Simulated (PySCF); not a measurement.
Cu(OH)(PH3) (CuH4OP), SMILES [PH3]->[Cu][OH], multiplicity 1. Coordinates come from a PBE-D3(BJ)/def2-SVP optimisation. The multiplicity is an assumed one; no other spin state was optimised. The structure was generated by enumeration; whether it is a known compound was not checked. Other conformers were not sampled.

Computed equilibrium geometry at PBE-D3(BJ)/def2-SVP (PySCF confirms it by a frequency run) as Cartesian coordinates in Å (the one conformer computed):
```xyz
7

Cu     0.2107     0.1145     0.3589
O      1.0638     0.5524     1.8619
H      1.5957     1.3574     1.7197
P     -0.8428    -0.4749    -1.3999
H     -0.6188    -1.7551    -2.0111
H     -0.6785     0.3119    -2.5865
H     -2.2776    -0.5301    -1.4288
```
Charge 0, spin multiplicity 1.
